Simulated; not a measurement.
Consider the cleavage of the B–Si bond: `B[SiH2]CS` + `FC1N[SiH2]1` → `BN1[SiH2]C1F` + `[SiH3]CS`.

Gas-phase electronic energies from the program, PBE0-D4/def2-TZVP geometries. CCSD(T)/CBS is the MP2 limit (def2-TZVPP, def2-QZVPP) plus CCSD(T) − MP2 in def2-TZVPP, frozen cores. One conformer a species, not always the lowest.

`B[SiH2]CS`:

Z-matrix (Å, degrees):
```
Si
C 1 1.888
B 1 2.008 2 113.4
H 1 1.492 2 109.1 3 121.6
H 1 1.492 2 109.1 3 -121.5
S 2 1.806 1 110.5 3 179.8
H 2 1.093 1 108.5 3 58.5
H 2 1.093 1 108.4 3 -58.9
H 3 1.197 1 123.4 2 -0.1
H 3 1.196 1 119.4 2 180.0
H 6 1.344 2 98.2 1 179.9
```

`FC1N[SiH2]1`:

Z-matrix (Å, degrees):
```
C
N 1 1.422
Si 1 1.850 2 61.2
F 1 1.380 2 114.9 3 116.1
H 1 1.091 2 118.4 3 -114.4
H 2 1.006 1 124.7 3 143.5
H 3 1.478 1 123.7 2 97.3
H 3 1.483 1 120.1 2 -105.1
```

`BN1[SiH2]C1F`:

Z-matrix (Å, degrees):
```
Si
N 1 1.724
C 1 1.853 2 47.5
H 1 1.479 2 118.0 3 -110.4
H 1 1.477 2 117.7 3 105.9
B 2 1.397 1 156.2 3 177.3
F 3 1.370 1 120.1 2 103.1
H 3 1.089 1 126.2 2 -103.0
H 6 1.197 2 118.7 1 2.7
H 6 1.197 2 119.2 1 -176.9
```

`[SiH3]CS`:

Z-matrix (Å, degrees):
```
Si
C 1 1.878
H 1 1.489 2 110.7
H 1 1.484 2 109.8 3 121.0
H 1 1.488 2 108.8 3 -119.4
S 2 1.813 1 111.4 3 177.0
H 2 1.092 1 112.3 3 52.0
H 2 1.093 1 109.3 3 -67.0
H 6 1.343 2 97.3 1 -50.2
```

| level | ΔE (eV) |
| --- | --- |
| SCS-MP2/def2-TZVPP | -1.74 |
| HF/CBS(def2) | -1.70 |

Question: What does CCSD(T)/CBS give? (Best estimate.)

Answer: Computed: -1.65 eV. The listed levels differ from it by -0.09, -0.05 eV.

Largest T1 diagnostic among the species: 0.014.

CCSD(T)/CBS has its own doubt, a few kJ/mol and more with outer-core shells, so smaller differences from it don't rank the levels.

Wall times of runs on species here (8 to 11 atoms): PBE0-D4/def2-TZVPP single point (4 runs), 2.5 to 6 s each on 2 to 4 threads; MP2/def2-QZVPP single point (4 runs), 16 to 37 s each on 2 to 4 threads; PBE0-D4/def2-TZVP relaxation (4 runs), 23 to 71 s each on 2 to 4 threads; CCSD(T)/def2-TZVPP single point (4 runs), 47 s to 10 min each on 2 to 4 threads; PBE0-D4/def2-TZVP vibrational analysis (3 runs), 98 s to 3.8 min each on 2 threads. The processor was Arm Neoverse V1. The hosts were shared, so the times are rough. The program was a development build.
